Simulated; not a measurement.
The same ligand exchange along the group B, Al, Ga, In.

Gas-phase electronic energies from the program, PBE0-D4/def2-TZVP geometries. CCSD(T)/CBS is the MP2 limit (def2-TZVPP, def2-QZVPP) plus CCSD(T) − MP2 in def2-TZVPP, frozen cores. This one scheme is used for every species. Functionals use def2-TZVPP. def2 core potentials past Kr. For Ga, In outer-core shells are correlated without core-valence functions, which leaves a few kJ/mol of doubt a bond. Scalar relativity is left out up to krypton. Each species was taken in one conformer, which may not be the lowest.

```json
{"reaction": "`COB(O)O` + H–F → `OB(O)F` + CH₃OH", "ωB97M-V (kJ/mol)": "-15"}
{"reaction": "`C[O][Al]([OH])[OH]` + H–F → `[OH][Al]([OH])[F]` + CH₃OH", "ωB97M-V (kJ/mol)": "-51"}
{"reaction": "`C[O][Ga]([OH])[OH]` + H–F → `[OH][Ga]([OH])[F]` + CH₃OH", "ωB97M-V (kJ/mol)": "-33"}
{"reaction": "`C[O][In]([OH])[OH]` + H–F → `[OH][In]([OH])[F]` + CH₃OH", "ωB97M-V (kJ/mol)": "-39"}
```

Give the CCSD(T)/CBS values in the same order. (Estimate.)

Computed: -10, -49, -23, -29 kJ/mol.

Largest T1 diagnostic: 0.017, for `[OH][In]([OH])[F]`.

Wall times of runs on species here (2 to 10 atoms): PBE0-D4/def2-TZVPP single point (10 runs), 0.15 to 5.5 s each; PBE0-D4/def2-TZVP vibrational analysis (8 runs), 1.2 s to 1.9 min each. They ran on 2 to 4 threads of various AMD EPYC and Arm Neoverse processors (where recorded). Some hosts were shared, so the times are rough. The program was a development build.
